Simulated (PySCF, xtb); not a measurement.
C₃H₈OSi₂, SMILES CO[Si@H]1[SiH2]C=C1. The values are those of a single conformer.

Harmonic wavenumbers (cm⁻¹) from GFN2-xTB run with xtb at its own minimum, in rising order: 64, 94, 102, 160, 233, 286, 381, 420, 459, 490, 530, 628, 669, 711, 729, 739, 785, 821, 937, 1078, 1119, 1128, 1145, 1264, 1414, 1485, 1489, 1559, 2121, 2178, 2193, 2946, 2959, 2988, 3011, 3037.

What does PBE-D3(BJ)/def2-SVP in PySCF give at its own minimum? (An estimate is asked for; the answer gives what the named calculation found.)

45, 102, 103, 158, 235, 282, 391, 433, 496, 568, 630, 656, 708, 734, 745, 760, 832, 914, 985, 1019, 1111, 1135, 1167, 1227, 1415, 1422, 1429, 1500, 2103, 2138, 2151, 2913, 2986, 3033, 3049, 3071. Paired by order, the mean absolute difference is 33 cm⁻¹ and the zero-point energies are 60.5 and 61.0 kcal/mol.
